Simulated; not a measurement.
Single points on C3H9F3GaP (relaxed from a model of Ga(PF3)Me3, whose bonding it doesn't keep).

```yaml
crystal:
  periodic: [false, false, false]
  atoms:
    - {symbol: Ga, position_ang: [-0.202797, -0.079526, -0.730992]}
    - {symbol: P, position_ang: [1.039714, -0.151579, 2.672949]}
    - {symbol: F, position_ang: [-0.293501, -0.493525, 1.766164]}
    - {symbol: F, position_ang: [1.086564, 1.432116, 2.351036]}
    - {symbol: F, position_ang: [0.269262, -0.062237, 4.087560]}
    - {symbol: C, position_ang: [1.795142, -0.135478, -0.651845]}
    - {symbol: H, position_ang: [2.190351, -0.035535, -1.686494]}
    - {symbol: H, position_ang: [2.184770, -1.097430, -0.258652]}
    - {symbol: H, position_ang: [2.230462, 0.699009, -0.064783]}
    - {symbol: C, position_ang: [-1.103700, 1.685556, -0.592803]}
    - {symbol: H, position_ang: [-0.877693, 2.299020, -1.491139]}
    - {symbol: H, position_ang: [-0.721200, 2.243521, 0.286194]}
    - {symbol: H, position_ang: [-2.205049, 1.599267, -0.507838]}
    - {symbol: C, position_ang: [-1.195687, -1.731991, -1.209044]}
    - {symbol: H, position_ang: [-2.195935, -1.758604, -0.731236]}
    - {symbol: H, position_ang: [-0.641759, -2.650920, -0.931017]}
    - {symbol: H, position_ang: [-1.358955, -1.761663, -2.308072]}
basis:
  gaussian: {orbitals: def2-TZVP, initial_orbitals: start.molden}
hamiltonian: {xc: pbe}
correlation: {method: rpa}
scf: {omitted_lower_state_checks: [starts]}
```

The file start.molden holds the orbitals of an earlier run on this structure, at another level or in another basis.

```sh
$ dft run in.yaml --threads 4 --pin off --events-out ev --progress --plain --max-ram 4787MiB
```

Output, abridged:

```
Functional definition: PBE
2207 factors; integrals over basis functions are off by at most 1.1e-3 eV
mean field evaluation 1: about -73058.8880 eV, gradient 1.5e1 eV
mean field evaluation 2: about -73059.1302 eV, gradient 2.7e-1 eV
mean field evaluation 4: about -73059.1209 eV, gradient 5.9e-4 eV
mean field evaluation 8: about -73059.1209 eV, gradient 2.5e-6 eV
mean field -73059.12087147 eV, -2684.8731707757 hartree, gradient 1.2e-6 eV, S^2 0.000000; 0 other end points of the search recorded, 0 dependent functions left out
20 core orbitals not correlated: weight in the atoms' cores, before any rotation towards them, 1.000 or more for the frozen orbitals, at most 0.000 for the correlated occupied ones
reference -72962.36119057 eV, -2681.3173180886 hartree; 30, 30 occupied and 275, 275 virtual orbitals, 2207 factors
Total energy: -73033.24269932 eV, -2683.9221654900 hartree
Checks for a lower state left out: starts
```

Run time 30 s (4 threads of Intel Xeon on a shared host), peak host memory 1.1 GiB.

As the first input, with `gaussian: {orbitals: 6-31G}`, `hamiltonian: {xc: hf}`, `output: {orbitals: {seedname: orbitals}}` and without the key `correlation` (abridged; 3.3 s):

```
Functional definition: HF
mean field -72945.40789863 eV, -2680.6942961012 hartree, gradient 4.9e-5 eV, S^2 0.000000
Total energy: -72945.40789863 eV, -2680.6942961012 hartree
Checks for a lower state left out: starts
```

As the first input, with `gaussian: {orbitals: STO-3G}`, `hamiltonian: {xc: hf}`, `output: {orbitals: {seedname: orbitals}}` and without the key `correlation` (abridged; 1.5 s):

```
Functional definition: HF
mean field -72093.64120206 eV, -2649.3924473506 hartree, gradient 4.5e-5 eV, S^2 0.000000
Total energy: -72093.64120206 eV, -2649.3924473506 hartree
Checks for a lower state left out: starts
```

As the first input, with `gaussian: {orbitals: def2-TZVPD, initial_orbitals: start.molden}`, `hamiltonian: {xc: pbe0, dispersion: d4}`, `output: {orbitals: {seedname: orbitals}}` and without the key `correlation` (abridged; 39 s):

```
Functional definition: PBE0
mean field -73061.45729832 eV, -2684.9590328787 hartree, gradient 1.3e-5 eV, S^2 0.000000
Total energy: -73061.81244871 eV, -2684.9720844151 hartree
Checks for a lower state left out: starts
```

The first input with `gaussian: {orbitals: def2-TZVPD, initial_orbitals: start.molden}`, `hamiltonian: {xc: pbe, dispersion: d4}`, `output: {orbitals: {seedname: orbitals}}` and without the key `correlation` (abridged; 20 s):

```
Functional definition: PBE
mean field -73059.22910840 eV, -2684.8771484096 hartree, gradient 2.3e-5 eV, S^2 0.000000
Total energy: -73059.63842529 eV, -2684.8921905280 hartree
Checks for a lower state left out: starts
```

As the first input, with `gaussian: {orbitals: 6-31G}`, `hamiltonian: {xc: {name: B3LYP}, dispersion: d4}`, `output: {orbitals: {seedname: orbitals}}` and without the key `correlation` (abridged; 6 s):

```
Functional definition: B3LYP
mean field evaluation 16: about -73065.6882 eV, gradient 1.7e-4 eV
mean field -73065.68816749 eV, -2685.1145144529 hartree, gradient 2.4e-5 eV, S^2 0.000000
Total energy: -73066.34017177 eV, -2685.1384751682 hartree
Checks for a lower state left out: starts
```

The first input with `correlation: {method: mp2}`, `output: {orbitals: {seedname: orbitals}}` and without the key `hamiltonian` (abridged; 27 s):

```
Functional definition: HF
mean field -72965.63416360 eV, -2681.4375976292 hartree, gradient 7.9e-6 eV, S^2 0.000000
20 core orbitals not correlated: weight in the atoms' cores, before any rotation towards them, 1.000 or more for the frozen orbitals, at most 0.000 for the correlated occupied ones
second order -45.04762903 eV of doubles, -0.00000000 eV of singles
Total energy: -73010.68179263 eV, -2683.0930674616 hartree
Checks for a lower state left out: starts
```

Geometry: PBE-D4/def2-SVP.

The 6-31G sets use Cartesian d functions. B3LYP takes the VWN-RPA correlation. Correlated methods freeze 20 core orbitals; core or outer-core shells of Ga are correlated, in sets that lack core-valence functions. In the singlet geometry the species has come apart into loosely held pieces.
